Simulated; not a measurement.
Pulling on the Pb1–Cl3 bond in ClHPb (SMILES [Cl][PbH]) (multiplicity 1 held, fragments rigid). Energies count from the point at 2.493 Å.
Geometry at that point (charge 0, multiplicity 1):
```xyz
3

Pb    -0.2182    -0.2125     0.2936
H     -1.3777    -0.8869    -0.9989
Cl     1.1333     1.0773    -1.3574
```

R- and RO- levels are restricted; in cc, def2 and unpolarised 6-31G sets they are followed outwards from rest. Unrestricted levels (U-) break spin symmetry where that is lower. Active spaces are followed from a long bond inwards. Curves can end on different states.

Cores are frozen in the correlated methods. Filled d and f shells under p-block atoms count as core.

Run with an electronic-structure code (Gaussian orbitals). Each number belongs to the level named beside it. In def2 rows elements past Kr take small-core potentials, without spin–orbit coupling.

| level | energy at R = 7.978 Å (kcal/mol) |
|---|---|
| R-HF/def2-SVP | 126.00 |
| U-HF/def2-SVP | 58.19 |
| R-MP2/def2-SVP | 104.02 |
| R-SCS-MP2/def2-SVP | 97.82 |
| U-CCSD(T)/def2-SVP | 76.90 |
| R-CCSDT(Q)/def2-SVP | 64.36 |
| CASSCF(6,4)/def2-SVP | 68.96 |
| SC-NEVPT2 on CASSCF(6,4)/def2-SVP | ___ |
| FIC-MRCISD+Q on CASSCF(6,4)/def2-SVP | 76.25 |

At this length coupled cluster on a closed-shell reference has broken down (T1 = 0.31 in the R-CCSDT(Q) run), so the low R-CCSDT(Q) value is a failure of the method and not the bond's true energy.

Problem. Complete the blanks.

Solution. 
- SC-NEVPT2 on CASSCF(6,4)/def2-SVP, energy at R = 7.978 Å (kcal/mol): 79.74

Doubts at one or more of the structures used: a restricted determinant that unrestricted orbitals would lower (R-HF/def2-SVP, R-MP2/def2-SVP, R-SCS-MP2/def2-SVP, R-CCSDT(Q)/def2-SVP); a spin-contaminated determinant (U-HF/def2-SVP, U-CCSD(T)/def2-SVP); the program's own flag: lower state (U-CCSD(T)/def2-SVP); other coupled-cluster roots lie near (R-CCSDT(Q)/def2-SVP); T1 above 0.05 (R-CCSDT(Q)/def2-SVP); active orbitals that take no part (CASSCF(6,4)/def2-SVP, SC-NEVPT2 on CASSCF(6,4)/def2-SVP, FIC-MRCISD+Q on CASSCF(6,4)/def2-SVP).

The program is a quantum-chemistry and plane-wave code.
